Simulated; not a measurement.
Species: No I. Configuration: [Rn] 5f14 7p2 (not the ground configuration). All-electron calculation, Dirac Kohn-Sham, PBE, spin-unpolarised, spherical densities, point nucleus; open shells fill j = l - 1/2 first. Program: a radial shooting solver on a logarithmic mesh with Libxc functionals.

Spin-orbit splittings of the eigenvalues, e(l+1/2) - e(l-1/2), with zeta = 2 splitting/(2l+1) and mean radii in bohr:

2p: occ. 6; splitting (eV) 6500; zeta (eV) 4333; <r> j=l-1/2 0.03802; <r> j=l+1/2 0.04974
3p: occ. 6; splitting (eV) 1538; zeta (eV) 1025; <r> j=l-1/2 0.1168; <r> j=l+1/2 0.1377
3d: occ. 10; splitting (eV) 290.0; zeta (eV) 116.0; <r> j=l-1/2 0.1180; <r> j=l+1/2 0.1240
4p: occ. 6; splitting (eV) 421.3; zeta (eV) 280.8; <r> j=l-1/2 0.2665; <r> j=l+1/2 0.3060
4d: occ. 10; splitting (eV) 73.67; zeta (eV) 29.47; <r> j=l-1/2 0.2991; <r> j=l+1/2 0.3103
4f: occ. 14; splitting (eV) 20.71; zeta (eV) 5.916; <r> j=l-1/2 0.2921; <r> j=l+1/2 0.2974
5p: occ. 6; splitting (eV) 110.9; zeta (eV) 73.91; <r> j=l-1/2 0.5611; <r> j=l+1/2 0.6439
5d: occ. 10; splitting (eV) 16.21; zeta (eV) 6.485; <r> j=l-1/2 0.7009; <r> j=l+1/2 0.7290
5f: occ. 14; splitting (eV) 2.334; zeta (eV) 0.6669; <r> j=l-1/2 1.035; <r> j=l+1/2 1.080
6p: occ. 6; splitting (eV) 16.57; zeta (eV) 11.05; <r> j=l-1/2 1.347; <r> j=l+1/2 1.644
7p: occ. 2; splitting (eV) 0.8150; zeta (eV) 0.5433; <r> j=l-1/2 4.834; <r> j=l+1/2 5.848

Time and hardware: the calculation behind this took 0.32 s (wall time) on one thread (processor not recorded).
